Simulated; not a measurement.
Results of a calculation; reference values are marked as such.
V+, 22 electrons, occupied as [Ar] 3d4.

Code: a radial shooting solver on a logarithmic mesh with Libxc functionals. Model: Dirac Kohn-Sham, PW91, spin-unpolarised, spherical densities, finite nucleus; open shells are shared between the two j in proportion to 2j + 1; Fermi nuclear charge, rms radius 3.6002 fm.

Energy parts (Ry):
| part | energy |
|---|---|
| total | -1898.05909 |
| kinetic | 1918.36046 |
| electron-nucleus | -4515.14935 |
| Hartree | 789.65159 |
| exchange-correlation | -90.92178 |

Orbitals (lengths in bohr, moments of r in powers of bohr):
| orbital | occ. | eigenvalue (Ry) | <r^4> | <1/r> |
|---|---|---|---|---|
| 1s1/2 | 2 | -394.5581 | 0.00009066 | 22.84 |
| 2s1/2 | 2 | -44.45970 | 0.02216 | 4.813 |
| 2p1/2 | 2 | -37.51477 | 0.01718 | 4.751 |
| 2p3/2 | 4 | -36.99204 | 0.01778 | 4.685 |
| 3s1/2 | 2 | -5.37801 | 1.823 | 1.477 |
| 3p1/2 | 2 | -3.51009 | 2.738 | 1.346 |
| 3p3/2 | 4 | -3.45029 | 2.836 | 1.332 |
| 4s1/2 | 0 | -0.69903 | 226.7 | 0.4036 |
| 3d3/2 | 1.6 | -0.66710 | 30.64 | 0.9099 |
| 3d5/2 | 2.4 | -0.66280 | 31.24 | 0.9061 |
| 4p1/2 | 0 | -0.43447 | 592.3 | 0.3114 |
| 4p3/2 | 0 | -0.43129 | 605.5 | 0.3092 |

The highest occupied level is 3d5/2 at -9.018 eV. The configuration is held as typed, so some empty levels lie below it. The density falls to 0.001 e/bohr^3 at r = 3.68 bohr. Summed over all electrons, <r^2> = 23.52 bohr^2, which gives a Langevin (diamagnetic) susceptibility term of -18.6 x 10^-6 cm^3/mol. For comparison, the ionisation energy in NIST's Atomic Spectra Database is 14.63 eV (measured). In exact Kohn-Sham theory the highest level is minus the ionisation energy, but local and semilocal functionals leave it too shallow, through self-interaction and a potential that decays too fast; potentials with the right tail come closer.

Beside tabulated values, note that spin-unpolarised runs miss the spin-polarisation part of the exchange energy of open shells.

Timing: the run behind this took 0.13 s on one thread (processor not recorded).
